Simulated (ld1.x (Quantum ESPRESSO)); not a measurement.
Cutoff test, strontium (Sr), TM

| Item | Value |
| --- | --- |
| Element | strontium (Sr) |
| Generator | ld1.x (Quantum ESPRESSO) 7.5 |
| Type | norm-conserving Troullier–Martins (Kleinman–Bylander form) |
| Functional | LDA (PZ) |
| Relativity | scalar-relativistic |
| Frozen core | [Kr] |
| Valence charge | 2 |
| Reference configuration | 4d0 5s1 5p0 (charge +1) |
| Partial waves | 5s (bound): rc 2.70 bohr; 5p (bound, empty): rc 4.20 bohr; 4f channel at -0.1 Ry: rc 3.50 bohr; 4d (bound, empty): rc 2.00 bohr |
| Local potential | the d channel |
| Core correction | a·sin(br)/r model core, default radius (core density twice the valence density) |

The pseudo-atom Hamiltonian at the reference potential is diagonalised in spherical Bessel functions j_l(qr) that vanish at 20 bohr, with q² up to the cutoff. All-electron valence levels (Ry): 5s -0.6311, 5p -0.4084, 4d -0.5142.

**Question.** How do the lowest levels (Ry) of each channel move with the cutoff, and are there ghosts?

**Answer.**

```json
{"cutoff (Ry)": "8", "s #1": "-2.4959", "s #2": "-0.6263", "p #1": "-0.4868", "p #2": "-0.4084", "f #1": "-0.0795", "d #1": "-0.4432", "Σ f·Δε (mRy)": "4.8"}
{"cutoff (Ry)": "10", "s #1": "-2.7879", "s #2": "-0.6295", "p #1": "-0.7308", "p #2": "-0.4084", "f #1": "-0.0795", "d #1": "-0.4674", "Σ f·Δε (mRy)": "1.6"}
{"cutoff (Ry)": "12", "s #1": "-2.9265", "s #2": "-0.6300", "p #1": "-0.8947", "p #2": "-0.4084", "f #1": "-0.0796", "d #1": "-0.4856", "Σ f·Δε (mRy)": "1.2"}
{"cutoff (Ry)": "15", "s #1": "-2.9808", "s #2": "-0.6300", "p #1": "-1.0313", "p #2": "-0.4084", "f #1": "-0.0796", "d #1": "-0.4980", "Σ f·Δε (mRy)": "1.1"}
{"cutoff (Ry)": "18", "s #1": "-3.0026", "s #2": "-0.6307", "p #1": "-1.0761", "p #2": "-0.4084", "f #1": "-0.0796", "d #1": "-0.5083", "Σ f·Δε (mRy)": "0.5"}
{"cutoff (Ry)": "21", "s #1": "-3.0063", "s #2": "-0.6309", "p #1": "-1.0990", "p #2": "-0.4084", "f #1": "-0.0796", "d #1": "-0.5115", "Σ f·Δε (mRy)": "0.3"}
{"cutoff (Ry)": "25", "s #1": "-3.0082", "s #2": "-0.6309", "p #1": "-1.1118", "p #2": "-0.4084", "f #1": "-0.0796", "d #1": "-0.5131", "Σ f·Δε (mRy)": "0.2"}
{"cutoff (Ry)": "400", "s #1": "-3.0113", "s #2": "-0.6311", "p #1": "-1.1150", "p #2": "-0.4084", "f #1": "-0.0796", "d #1": "-0.5142", "Σ f·Δε (mRy)": "0.0"}
```

Result: ghost states, extra bound levels that the all-electron valence spectrum of the same l lacks: s at -41.0 eV, p at -15.2 eV (a true bound ghost makes a file unfit for plane-wave use); 10 mRy is reached at 8 Ry and 1 mRy at 18 Ry.

The cutoffs count occupied waves only; the empty 4d level needs 18 Ry at the loose tolerance.

Run time: the calculation behind this took 2.8 s of wall time on one thread (processor not recorded).
